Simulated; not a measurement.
Reactions of CH6FGeIn, SMILES `[CH3][GeH]([F])[InH2]`.

Isolated molecules relaxed with PBE0-D4/def2-TZVP; ΔE leaves out vibrations. CCSD(T)/CBS adds triple-zeta CCSD(T) − MP2 to the extrapolated MP2 energy (def2 sets, frozen cores). This one scheme is used for every species. Triplets are unrestricted, without spin–orbit coupling. def2 core potentials past Kr. For Ge, In outer-core shells are correlated without core-valence functions, which leaves a few kJ/mol of doubt a bond. Scalar relativity is left out up to krypton. Each species was taken in one conformer, which may not be the lowest.

Order these by ΔE at CCSD(T)/CBS, lowest first. (Estimate.)
A. `[CH3][GeH]([F])[InH2]` + `CCOCC` → `CC[O][GeH]([CH3])[F]` + `C[CH2][InH2]`
B. `[CH3][GeH]([F])[InH2]` → `[CH2]` (triplet) + `[F][GeH2][InH2]`
C. `[CH3][GeH]([F])[InH2]` + `C=N` → `C=[N][InH2]` + `[CH3][GeH2][F]`
D. `[CH3][GeH]([F])[InH2]` + H₂S → `[CH3][GeH]([F])[SH]` + `[InH3]`
E. `[CH3][GeH]([F])[InH2]` + `CC(C)(C)NN` → `[CH3][GeH]([F])[NH]C(C)(C)C` + `[NH2][InH2]`
F. `[CH3][GeH]([F])[InH2]` + `OBF` → `O[B](F)[InH2]` + `[CH3][GeH2][F]`
G. `[CH3][GeH]([F])[InH2]` → `[CH3][Ge][F]` + `[InH3]`
H. `[CH3][GeH]([F])[InH2]` + `N[SiH](S)Cl` → `N[SiH](Cl)[InH2]` + `[CH3][GeH]([F])[SH]`

E (-42.1 kcal/mol), A (-12.2 kcal/mol), D (-2.4 kcal/mol), H (+6.8 kcal/mol), C (+10.9 kcal/mol), F (+16.0 kcal/mol), G (+36.1 kcal/mol), B (+113.4 kcal/mol).

Largest T1 diagnostic: 0.016, for `[NH2][InH2]`.

Wall-clock times of runs on species here (3 to 22 atoms): PBE0-D4/def2-TZVP relaxation (20 runs), 0.6 s to 2 min each on 2 to 6 threads, plus one NVIDIA H100 GPU for 2 of the runs; PBE0-D4/def2-TZVP vibrational analysis (17 runs), 1.9 s to 3.2 min each on 2 to 4 threads. They ran on various AMD EPYC, Arm Neoverse and Intel Xeon processors (where recorded). Some hosts and some GPUs were shared, so the times are rough. The program was a development build.
